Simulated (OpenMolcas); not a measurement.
At IV: effect of the IPEA shift

```yaml
Program: OpenMolcas
Basis: ANO-RCC-VTZP [8s7p5d3f2g]
Scalar_Hamiltonian: DKH2, point nucleus
Active_space: 4 electrons in 9 orbitals (RAS2 6s 6p; RAS3 6d, at most 2 electrons)
State_averaging: 2S+1 = 3 even, 6 roots; 2S+1 = 1 even, 11 roots; 2S+1 = 5 odd, 1 root; 2S+1 = 3 odd, 8 roots; 2S+1 = 1 odd, 8 roots
Spin-orbit_coupling: state interaction with AMFI integrals over the reference wave functions, term energies averaged over their components
```

Methods on the same reference wave functions:
A. RASSCF
B. MS-RASPT2, IPEA 0 Eh, imaginary shift 0.1 Eh (closed shells correlated: 5d)
C. MS-RASPT2, IPEA 0.25 Eh, imaginary shift 0.1 Eh (closed shells correlated: 5d)

Energies in eV above 6s² 6p² ³P₀.

```tsv
Level	A	B	C
6s² 6p² ³P₀	0.0000	0.0000	0.0000
6s² 6p² ³P₁	2.7671	2.823	2.818
6s² 6p² ¹S₀	8.6961	8.509	8.527
6s 6p³ ⁵S°₂ [67 %]	13.2305	14.209	14.244
```

Between B and C the level of the table that moves most is 6s 6p³ ⁵S°₂ [67 %], by 280 cm-1 (lowest in B, highest in C). Moves below CASPT2's spread within the term are not significant.

The lowest spin-free term lies below A's lowest term by 0.445 hartree in B, 0.443 hartree in C.

Over all roots computed the reference weight is 0.88 to 0.94 in B; the roots of lowest weight are the least certain, and an intruder state may touch them. The run also gave levels led by 6s 6p² 6d, 6s² 6p 6d, which use shells meant for correlation; these and all levels above them are left out. Spin-orbit splittings of 6p shells tend to come out small when the coupling is added on scalar orbitals. Some terms mix strongly with configurations of 6d, whose occupation reaches 0.26 (6s 6p³ ³D°). Only configurations of the active space appear. Levels that lie high or do not pair safely by name in every column are left out.

A share in square brackets marks a mixed level and gives the weight of the term that names it, the lowest over the columns. ° marks odd parity.

Run times: 3 timed runs behind this needed 26 to 38 s of wall time each, on one thread (processor not recorded).
